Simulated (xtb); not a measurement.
CN, charge -1, singlet, geometry from GFN2-xTB (a state made from the parent by changing its charge); GFN2-xTB (xtb 6.7.1).

Input for xtb:
```
$ xtb mol.xyz --gfn 2 --chrg -1 --ohess --json

# file mol.xyz
2

C     -0.00000000    -0.00000000    -0.64624071
N      0.00000000     0.00000000     0.55392061
```

**Question.** Write the output that xtb gives for this input, abridged.

**Answer.** 
```
   ID    Z sym.   atoms
    1    6 C      1
    2    7 N      2

           -------------------------------------------------
          |                Calculation Setup                |
           -------------------------------------------------

           -------------------------------------------------
          |                 G F N 2 - x T B                 |
           -------------------------------------------------

          ...................................................
          :                      SETUP                      :
          :.................................................:
          :  # basis functions                   8          :
          :  # atomic orbitals                   8          :
          :  # shells                            4          :
          :  # electrons                        10          :
          :  max. iterations                   250          :
          :  Hamiltonian                  GFN2-xTB          :
          :  restarted?                      false          :
          :  GBSA solvation                  false          :
          :  PC potential                    false          :
          :  electronic temp.          300.0000000     K    :
          :  accuracy                    1.0000000          :
          :  -> integral cutoff          0.2500000E+02      :
          :  -> integral neglect         0.1000000E-07      :
          :  -> SCF convergence          0.1000000E-05 Eh   :
          :  -> wf. convergence          0.1000000E-03 e    :
          :  Broyden damping             0.4000000          :
          :  net charge                         -1          :
          :  unpaired electrons                  0          :
          ...................................................

 iter      E             dE          RMSdq      gap      omega  full diag
   1     -5.1662254 -0.516623E+01  0.117E+01    4.63       0.0  T
   2     -5.1599182  0.630718E-02  0.848E+00    4.48       1.0  T
   3     -5.1323229  0.275953E-01  0.542E+00    4.37       1.0  T
   4     -5.1827719 -0.504490E-01  0.876E-01    4.38       1.0  T
   5     -5.1828688 -0.969057E-04  0.328E-01    4.42       1.0  T
   6     -5.1829754 -0.106588E-03  0.336E-02    4.43       2.1  T
   7     -5.1829753  0.134965E-06  0.187E-02    4.43       3.8  T
   8     -5.1829759 -0.613098E-06  0.286E-03    4.43      24.8  T
   9     -5.1829759 -0.155680E-07  0.398E-04    4.43     177.8  T
  10     -5.1829759 -0.319775E-09  0.129E-05    4.43    5490.8  T

   *** convergence criteria satisfied after 10 iterations ***

         :::::::::::::::::::::::::::::::::::::::::::::::::::::
         ::                     SUMMARY                     ::
         :::::::::::::::::::::::::::::::::::::::::::::::::::::
         :: total energy              -5.113619380232 Eh    ::
         :: gradient norm              0.000075431226 Eh/a0 ::
         :: HOMO-LUMO gap              4.429296596698 eV    ::
         ::.................................................::
         :: SCC energy                -5.182975905312 Eh    ::
         :: -> isotropic ES            0.193023455483 Eh    ::
         :: -> anisotropic ES          0.005358433791 Eh    ::
         :: -> anisotropic XC          0.010751443017 Eh    ::
         :: -> dispersion             -0.000475188393 Eh    ::
         :: repulsion energy           0.069356525080 Eh    ::
         :: add. restraining           0.000000000000 Eh    ::
         :: total charge              -1.000000000000 e     ::
         :::::::::::::::::::::::::::::::::::::::::::::::::::::

      -----------------------------------------------------------
     |                   =====================                   |
     |                        A N C O P T                        |
     |                   =====================                   |
     |               Approximate Normal Coordinate               |
     |                Rational Function Optimizer                |
      -----------------------------------------------------------
      -----------------------------------------------------------
     |                   =====================                   |
     |                        A N C O P T                        |
     |                   =====================                   |
     |               Approximate Normal Coordinate               |
     |                Rational Function Optimizer                |
      -----------------------------------------------------------

          ...................................................
          :                      SETUP                      :
          :.................................................:
          :   optimization level            normal          :
          :   max. optcycles                   200          :
          :   ANC micro-cycles                  20          :
          :   degrees of freedom                 1          :
          :.................................................:
          :   RF solver                   davidson          :
          :   write xtbopt.log                true          :
          :   linear (good luck)              true          :
          :   energy convergence         0.5000000E-05 Eh   :
          :   grad. convergence          0.1000000E-02 Eh/α :
          :   maxmium RF displ.          1.0000000          :
          :   Hlow (freq-cutoff)         0.1000000E-01      :
          :   Hmax (freq-cutoff)         5.0000000          :
          :   S6 in model hess.         20.0000000          :
          ...................................................

generating ANC from exact Hessian ...
Using Lindh-Hessian (1995)
 Shifting diagonal of input Hessian by    0.0000000000000000
 Lowest  eigenvalues of input Hessian
    0.000000    0.000000    0.000000    0.000000    0.000000    1.902110
 Highest eigenvalues
    0.000000    0.000000    0.000000    0.000000    0.000000    1.902110

[...]
 * total energy  :    -5.1136194 Eh     change       -0.3197442E-13 Eh
   *** GEOMETRY OPTIMIZATION CONVERGED AFTER 1 ITERATIONS ***
         :: total energy              -5.113619380232 Eh    ::
[...]
         3        2.0000           -0.0846969              -2.3047
         4        2.0000           -0.0846969              -2.3047
         5        2.0000           -0.0070452              -0.1917 (HOMO)
         6                          0.1557285               4.2376 (LUMO)
         7                          0.1557285               4.2376
         8                          1.0361405              28.1948
      -------------------------------------------------------------
                  HL-Gap            0.1627737 Eh            4.4293 eV
             Fermi-level            0.0743417 Eh            2.0229 eV

     #   Z          covCN         q      C6AA      α(0)
     1   6 C        0.910    -0.382    49.512    11.775
     2   7 N        0.910    -0.618    37.175     8.819

 Mol. C6AA /au·bohr⁶  :        171.754187
 Mol. C8AA /au·bohr⁸  :       4400.829338
 Mol. α(0) /au        :         20.593996

Wiberg/Mayer (AO) data.
largest (>0.10) Wiberg bond orders for each atom

 ---------------------------------------------------------------------------
     #   Z sym  total        # sym  WBO       # sym  WBO       # sym  WBO
 ---------------------------------------------------------------------------
     1   6 C    2.846 --     2 N    2.846
     2   7 N    2.846 --     1 C    2.846
 ---------------------------------------------------------------------------

Topologies differ in total number of bonds
Writing topology from bond orders to xtbtopo.mol

molecular dipole:
                 x           y           z       tot (Debye)
 q only:       -0.000      -0.000      -0.179
   full:       -0.000      -0.000      -0.107       0.271
molecular quadrupole (traceless):
                xx          xy          yy          xz          yz          zz
 q only:        0.624      -0.000       0.624      -0.000      -0.000      -1.247
  q+dip:        0.855      -0.000       0.855      -0.000      -0.000      -1.711
   full:        1.611      -0.000       1.611      -0.000      -0.000      -3.223

           -------------------------------------------------
          |               Frequency Printout                |
           -------------------------------------------------
 vibrational frequencies (cm⁻¹)
eigval :        0.00     0.00     0.00     0.00     0.00  2043.02
 reduced masses (amu)
   1: 13.09   2: 13.09   3: 13.09   4: 12.93   5: 12.93   6: 12.93
 IR intensities (km·mol⁻¹)
   1: 37.47   2: 37.47   3: 37.47   4:  0.34   5:  0.34   6: 23.64
 Raman intensities (Ä⁴*amu⁻¹)
   1:  0.00   2:  0.00   3:  0.00   4:  0.00   5:  0.00   6:  0.00
 output can be read by thermo (or use thermo option).
 writing <g98.out> molden fake output.
 recommended (thermochemical) frequency scaling factor: 1.0
           -------------------------------------------------
          |             Thermodynamic Functions             |
           -------------------------------------------------

cin symmetry found (for desy threshold:  0.10E+00) used in thermo

          ...................................................
          :                      SETUP                      :
          :.................................................:
          :  # frequencies                           1      :
          :  # imaginary freq.                       0      :
          :  linear?                              true      :
          :  only rotor calc.                    false      :
          :  symmetry                              cin      :
          :  rotational number                       1      :
          :  scaling factor                  1.0000000      :
          :  rotor cutoff                   50.0000000 cm⁻¹ :
          :  imag. cutoff                  -20.0000000 cm⁻¹ :
          :.................................................:

    mode    ω/cm⁻¹     T·S(HO)/kcal·mol⁻¹    T·S(FR)/kcal·mol⁻¹   T·S(vib)
   ------------------------------------------------------------------------
   ------------------------------------------------------------------------

   temp. (K)  partition function   enthalpy   heat capacity  entropy
                                   cal/mol     cal/K/mol   cal/K/mol   J/K/mol
 298.15  VIB   1.00                    0.305      0.010      0.001
         ROT   114.                  592.502      1.987     11.408
         INT   114.                  592.807      1.997     11.409
         TR   0.128E+27             1481.254      4.968     35.688
         TOT                        2074.0609     6.9655    47.0974   197.0556

       T/K    H(0)-H(T)+PV         H(T)/Eh          T*S/Eh         G(T)/Eh
   ------------------------------------------------------------------------
    298.15    0.330523E-02    0.795956E-02    0.223775E-01   -0.144179E-01
   ------------------------------------------------------------------------

         :::::::::::::::::::::::::::::::::::::::::::::::::::::
         ::                  THERMODYNAMIC                  ::
         :::::::::::::::::::::::::::::::::::::::::::::::::::::
         :: total free energy          -5.128037326381 Eh   ::
         ::.................................................::
         :: total energy               -5.113619380232 Eh   ::
         :: zero point energy           0.004654332617 Eh   ::
         :: G(RRHO) w/o ZPVE           -0.019072278766 Eh   ::
         :: G(RRHO) contrib.           -0.014417946149 Eh   ::
         :::::::::::::::::::::::::::::::::::::::::::::::::::::

optimized geometry written to: xtbopt.xyz

           -------------------------------------------------
          | TOTAL ENERGY               -5.113619380232 Eh   |
          | TOTAL ENTHALPY             -5.105659821215 Eh   |
          | TOTAL FREE ENERGY          -5.128037326381 Eh   |
          | GRADIENT NORM               0.000075339215 Eh/α |
          | HOMO-LUMO GAP               4.429297696068 eV   |
           -------------------------------------------------

normal termination of xtb
```
